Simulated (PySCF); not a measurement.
C5H16N3Si (SMILES C[N][SiH](N(C)C)N(C)C), doublet (typed; the unrestricted solution is spin-contaminated), at a GFN2-xTB geometry, with bond 20-8 at 2.0 times its length; DF-B3LYP/6-31G in PySCF.

The PySCF input:
```python
from pyscf import gto, scf, dft

mol = gto.M(
    atom='''
C    -0.586035    2.841992   -0.308605
N    -0.773254    1.458849   -0.497583
Si   -0.316094    0.189777    0.488540
N    -0.996141   -1.213024   -0.256313
C    -2.276011   -1.136130   -0.892645
C    -0.691060   -2.515099    0.256364
N     1.427872   -0.041602    0.388682
C     2.034869   -0.608468   -0.777830
C     2.264301    0.892180    1.069590
H    -1.032806    3.221333    0.618657
H    -1.008049    3.379771   -1.162780
H     0.485536    3.084917   -0.265052
H    -0.503778    0.170481    1.953462
H    -3.095168   -1.310539   -0.182448
H    -2.348615   -1.886994   -1.685153
H    -2.387612   -0.142485   -1.315356
H    -1.433166   -2.844310    0.996423
H     0.287437   -2.502149    0.727776
H    -0.684989   -3.249502   -0.556656
H     3.685888   -1.928787   -0.198708
H     1.290589   -1.182515   -1.320896
H     2.440302    0.166107   -1.439588
H     1.775381    1.220260    1.983061
H     2.469480    1.778319    0.451423
H     3.224674    0.432659    1.321087
''',
    basis='6-31g',
    charge=0,
    spin=1,
    verbose=4,
)

mf = dft.UKS(mol)
mf.xc = 'b3lyp'
mf.diis_space = 4
mf = mf.density_fit(auxbasis='def2-universal-jkfit')
mf.kernel()
mf.analyze()
```

The log (banner, timings and long lists left out):

```
PySCF version 2.14.0

[INPUT] verbose = 4
[INPUT] num. atoms = 25
[INPUT] num. electrons = 81
[INPUT] charge = 0
[INPUT] spin (= nelec alpha-beta = 2S) = 1
[INPUT] symmetry False subgroup None
[INPUT] Mole.unit = angstrom
[INPUT] Symbol           X                Y                Z      unit          X                Y                Z       unit  Magmom
[...]
nuclear repulsion = 597.719057447352
number of shells = 79
number of NR pGTOs = 286
number of NR cGTOs = 117
basis = 6-31g
ecp = {}

******** <class 'pyscf.df.df_jk.DFUKS'> ********
method = DFUKS
initial guess = minao
damping factor = 0
level_shift factor = 0
DIIS = <class 'pyscf.scf.diis.CDIIS'>
diis_start_cycle = 1
diis_space = 4
diis_damp = 0
SCF conv_tol = 1e-09
SCF conv_tol_grad = None
SCF max_cycles = 50
direct_scf = False
number electrons alpha = 41  beta = 40
XC library pyscf.dft.libxc version 7.1.2
    S. Lehtola, C. Steigemann, M. J. T. Oliveira, and M. A. L. Marques,  SoftwareX 7, 1–5 (2018)
XC functionals = b3lyp
    P. J. Stephens, F. J. Devlin, C. F. Chabalowski, and M. J. Frisch,  J. Phys. Chem. 98, 11623 (1994)
radial grids:
    Treutler-Ahlrichs [JCP 102, 346 (1995); DOI:10.1063/1.469408] (M4) radial grids

becke partition: Becke, JCP 88, 2547 (1988); DOI:10.1063/1.454033
pruning grids: <function nwchem_prune>
grids dens level: 3
symmetrized grids: False
atomic radii adjust function: <function treutler_atomic_radii_adjust>
small_rho_cutoff = 0
Set gradient conv threshold to 3.16228e-05
tot grids = 288408
******** <class 'pyscf.df.df.DF'> ********
auxbasis = def2-universal-jkfit
init E= -654.450551236889

cycle= 1 E= -653.345402385962  delta_E= 1.11  |g|= 0.571  |ddm|= 3.22
cycle= 2 E= -650.605407788869  delta_E= 2.74  |g|= 1.74  |ddm|= 3.05
cycle= 3 E= -653.443986011349  delta_E= -2.84  |g|= 0.41  |ddm|= 2.88
cycle= 4 E= -653.567635845187  delta_E= -0.124  |g|= 0.141  |ddm|= 0.741
cycle= 5 E= -653.571082373134  delta_E= -0.00345  |g|= 0.123  |ddm|= 0.332
cycle= 6 E= -653.57889879413  delta_E= -0.00782  |g|= 0.088  |ddm|= 0.139
cycle= 7 E= -653.583377019795  delta_E= -0.00448  |g|= 0.0394  |ddm|= 0.119
cycle= 8 E= -653.584224973437  delta_E= -0.000848  |g|= 0.0391  |ddm|= 0.185
cycle= 9 E= -653.585102543741  delta_E= -0.000878  |g|= 0.0138  |ddm|= 0.076
cycle= 10 E= -653.585245394759  delta_E= -0.000143  |g|= 0.00744  |ddm|= 0.0208
cycle= 11 E= -653.585324282127  delta_E= -7.89e-05  |g|= 0.00386  |ddm|= 0.0157
cycle= 12 E= -653.585386263627  delta_E= -6.2e-05  |g|= 0.00359  |ddm|= 0.0192
cycle= 13 E= -653.585426804676  delta_E= -4.05e-05  |g|= 0.00294  |ddm|= 0.0161
cycle= 14 E= -653.585441991188  delta_E= -1.52e-05  |g|= 0.00284  |ddm|= 0.00957
cycle= 15 E= -653.58545785381  delta_E= -1.59e-05  |g|= 0.00229  |ddm|= 0.0116
cycle= 16 E= -653.585458810146  delta_E= -9.56e-07  |g|= 0.00135  |ddm|= 0.00276
cycle= 17 E= -653.585463250407  delta_E= -4.44e-06  |g|= 0.000952  |ddm|= 0.00443
cycle= 18 E= -653.585465385691  delta_E= -2.14e-06  |g|= 0.000647  |ddm|= 0.00265
cycle= 19 E= -653.585468076852  delta_E= -2.69e-06  |g|= 0.000695  |ddm|= 0.00449
cycle= 20 E= -653.585469638039  delta_E= -1.56e-06  |g|= 0.000535  |ddm|= 0.00358
cycle= 21 E= -653.585469782226  delta_E= -1.44e-07  |g|= 0.00057  |ddm|= 0.00104
cycle= 22 E= -653.585470343456  delta_E= -5.61e-07  |g|= 0.000343  |ddm|= 0.00199
cycle= 23 E= -653.585470450298  delta_E= -1.07e-07  |g|= 0.000281  |ddm|= 0.000743
cycle= 24 E= -653.585470512963  delta_E= -6.27e-08  |g|= 0.000142  |ddm|= 0.000386
cycle= 25 E= -653.585470661609  delta_E= -1.49e-07  |g|= 0.000127  |ddm|= 0.000996
cycle= 26 E= -653.585470761352  delta_E= -9.97e-08  |g|= 0.000144  |ddm|= 0.000997
cycle= 27 E= -653.585470793492  delta_E= -3.21e-08  |g|= 0.000104  |ddm|= 0.000424
cycle= 28 E= -653.585470801053  delta_E= -7.56e-09  |g|= 0.000125  |ddm|= 0.00031
cycle= 29 E= -653.585470821974  delta_E= -2.09e-08  |g|= 7.34e-05  |ddm|= 0.000381
cycle= 30 E= -653.585470824444  delta_E= -2.47e-09  |g|= 3.87e-05  |ddm|= 8.05e-05
[...]
converged SCF energy = -653.5854708447  <S^2> = 0.99099289  2S+1 = 2.2279972
Total Energy =                        -653.585470844700467
[...]
spin_pop of  8 C 2pz       0.00062
spin_pop of  8 C 3px       0.00000
spin_pop of  8 C 3py      -0.00005
spin_pop of  8 C 3pz      -0.00016
spin_pop of  9 H 1s        0.02462
spin_pop of  9 H 2s        0.00007
spin_pop of  10 H 1s        0.00512
spin_pop of  10 H 2s        0.00003
spin_pop of  11 H 1s        0.05860
spin_pop of  11 H 2s        0.00017
spin_pop of  12 H 1s       -0.00215
spin_pop of  12 H 2s       -0.00033
spin_pop of  13 H 1s        0.00286
spin_pop of  13 H 2s       -0.00000
spin_pop of  14 H 1s       -0.00048
spin_pop of  14 H 2s       -0.00001
spin_pop of  15 H 1s       -0.00140
spin_pop of  15 H 2s        0.00005
spin_pop of  16 H 1s        0.00232
spin_pop of  16 H 2s       -0.00001
spin_pop of  17 H 1s       -0.00011
spin_pop of  17 H 2s        0.00004
spin_pop of  18 H 1s        0.00288
spin_pop of  18 H 2s        0.00001
spin_pop of  19 H 1s        0.54803
spin_pop of  19 H 2s        0.00303
spin_pop of  20 H 1s        0.00907
spin_pop of  20 H 2s       -0.00011
spin_pop of  21 H 1s       -0.00060
spin_pop of  21 H 2s       -0.00013
spin_pop of  22 H 1s       -0.00008
spin_pop of  22 H 2s       -0.00001
spin_pop of  23 H 1s       -0.00152
spin_pop of  23 H 2s       -0.00010
spin_pop of  24 H 1s        0.00095
spin_pop of  24 H 2s       -0.00010
 ** Mulliken Spin Density (per atom)  **
spin density of  0 C =     -0.03526
spin density of  1 N =      0.74940
spin density of  2 Si =     -0.04638
spin density of  3 N =      0.04316
spin density of  4 C =      0.00232
spin density of  5 C =     -0.00253
spin density of  6 N =      0.04611
spin density of  7 C =     -0.40642
spin density of  8 C =     -0.00112
spin density of  9 H =      0.02469
spin density of  10 H =      0.00515
spin density of  11 H =      0.05877
spin density of  12 H =     -0.00248
spin density of  13 H =      0.00285
spin density of  14 H =     -0.00049
spin density of  15 H =     -0.00135
spin density of  16 H =      0.00231
spin density of  17 H =     -0.00007
spin density of  18 H =      0.00289
spin density of  19 H =      0.55107
spin density of  20 H =      0.00896
spin density of  21 H =     -0.00073
spin density of  22 H =     -0.00009
spin density of  23 H =     -0.00162
spin density of  24 H =      0.00085
 ** Mulliken pop alpha/beta on meta-lowdin orthogonal AOs **
 ** Mulliken pop       alpha | beta **
In total            41.00000 | 40.00000
 ** Mulliken atomic charges   ( Nelec_alpha | Nelec_beta ) **
charge of  0C =     -0.22502  (     3.09488      3.13014 )
charge of  1N =     -0.45565  (     4.10253      3.35312 )
charge of  2Si =      0.93244  (     6.51059      6.55697 )
charge of  3N =     -0.39574  (     3.71945      3.67629 )
charge of  4C =     -0.22831  (     3.11532      3.11299 )
charge of  5C =     -0.22808  (     3.11277      3.11531 )
charge of  6N =     -0.31110  (     3.67860      3.63249 )
charge of  7C =     -0.14453  (     2.86905      3.27548 )
charge of  8C =     -0.22955  (     3.11421      3.11534 )
charge of  9H =      0.10225  (     0.46122      0.43653 )
charge of  10H =      0.12112  (     0.44201      0.43686 )
charge of  11H =      0.11973  (     0.46952      0.41075 )
charge of  12H =     -0.13558  (     0.56655      0.56903 )
charge of  13H =      0.08046  (     0.46120      0.45834 )
charge of  14H =      0.10105  (     0.44923      0.44972 )
charge of  15H =      0.12802  (     0.43531      0.43666 )
charge of  16H =      0.08535  (     0.45848      0.45617 )
charge of  17H =      0.11906  (     0.44044      0.44050 )
charge of  18H =      0.10544  (     0.44872      0.44584 )
charge of  19H =     -0.12149  (     0.83628      0.28521 )
charge of  20H =      0.13409  (     0.43743      0.42847 )
charge of  21H =      0.11298  (     0.44314      0.44388 )
charge of  22H =      0.11260  (     0.44365      0.44374 )
charge of  23H =      0.09340  (     0.45249      0.45411 )
charge of  24H =      0.12704  (     0.43691      0.43606 )
Dipole moment(X, Y, Z, Debye): -0.73783,  2.16355,  0.95525
```
